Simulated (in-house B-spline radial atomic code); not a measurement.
Spin-orbit splittings of orbital energies (j = l + 1/2 less j = l - 1/2) and ratios of mean radii (lower j over upper j) along the 63-electron series, configuration [Kr] 4d10 4f14 5s2 5p1. Computed with a B-spline radial code for spherical atoms: Dirac-Hartree-Fock, average of the configuration, finite nuclei.

```csv
ion,Z,splitting of 4f (eV),radius ratio of 4f,splitting of 3d (eV),radius ratio of 3d,splitting of 4p (eV),radius ratio of 4p
Ir14+,77,3.3353,0.98805,77.621,0.9735,86.934,0.93178
Pt15+,78,?,?,?,?,?,?
Au16+,79,?,?,?,?,?,?
Hg17+,80,?,?,?,?,?,?
Tl18+,81,4.9078,0.98791,98.846,0.97056,115.66,0.92538
Pb19+,82,5.3688,0.98781,104.79,0.96979,124,0.92369
Bi20+,83,5.8591,0.98769,111,0.96902,132.86,0.92197
Po21+,84,6.3799,0.98756,117.49,0.96824,142.24,0.9202
At22+,85,6.9323,0.98741,124.26,0.96745,152.19,0.9184
Rn23+,86,7.5176,0.98724,131.34,0.96665,162.73,0.91655
Fr24+,87,8.1368,0.98706,138.72,0.96584,173.88,0.91466
Ra25+,88,8.7914,0.98688,146.42,0.96502,185.69,0.91273
Ac26+,89,9.4824,0.98668,154.44,0.96419,198.18,0.91074
Th27+,90,10.211,0.98647,162.79,0.96335,211.38,0.90871
Pa28+,91,10.979,0.98625,171.49,0.9625,225.34,0.90662
U29+,92,11.788,0.98603,180.54,0.96164,240.08,0.90449
Np30+,93,12.638,0.98579,189.96,0.96076,255.67,0.9023
Pu31+,94,13.531,0.98555,199.75,0.95988,272.11,0.90006
Am32+,95,14.468,0.98531,209.93,0.95898,289.47,0.89776
Cm33+,96,15.452,0.98505,220.5,0.95808,307.82,0.8954
Bk34+,97,16.483,0.98479,231.48,0.95716,327.17,0.89298
Cf35+,98,17.562,0.98452,242.88,0.95624,347.58,0.8905
```

Question: Fill in the row of Pt15+.

Answer: splitting of 4f (eV): 3.6898; radius ratio of 4f: 0.98807; splitting of 3d (eV): 82.563; radius ratio of 3d: 0.97278; splitting of 4p (eV): 93.465; radius ratio of 4p: 0.93022.

Question: Fill in the row of Au16+.

Answer: splitting of 4f (eV): 4.0694; radius ratio of 4f: 0.98804; splitting of 3d (eV): 87.742; radius ratio of 3d: 0.97205; splitting of 4p (eV): 100.42; radius ratio of 4p: 0.92864.

Question: Fill in the row of Hg17+.

Answer: splitting of 4f (eV): 4.475; radius ratio of 4f: 0.98799; splitting of 3d (eV): 93.167; radius ratio of 3d: 0.97131; splitting of 4p (eV): 107.81; radius ratio of 4p: 0.92702.

Question: With what power of Z does the column «splitting of 4p (eV)» change over this range?

Answer: A fit of the logarithm of its size against log Z from Z = 77 to 98 has slope 5.75. An unscreened hydrogenic electron would give 4 at low Z; screening and relativity both raise the apparent power.

Run times: 22 timed runs behind this took 0.53 to 1.7 s of wall time each (median 1 s), on one thread (processor not recorded).
